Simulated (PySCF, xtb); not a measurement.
Be(I)(Et) (C2H5BeI), SMILES C[CH2][Be][I]. The values are those of a single conformer.

Harmonic wavenumbers (cm⁻¹) from GFN2-xTB (xtb 6.7.1) at its own minimum, in rising order: 57, 104, 230, 234, 363, 527, 935, 940, 1011, 1042, 1244, 1280, 1426, 1505, 1518, 1524, 2896, 2932, 2993, 3017, 3027.

Problem. What does PySCF with PBE-D3(BJ)/def2-SVP give at its own minimum? (The exact figures need the calculation; the answer reports its results.)

Solution. 86, 136, 259, 290, 397, 586, 894, 926, 940, 1032, 1195, 1205, 1344, 1360, 1424, 1434, 2931, 2958, 2973, 3035, 3047. Paired by order, the mean absolute difference is 49 cm⁻¹ and the zero-point energies are 41.2 and 40.7 kcal/mol.
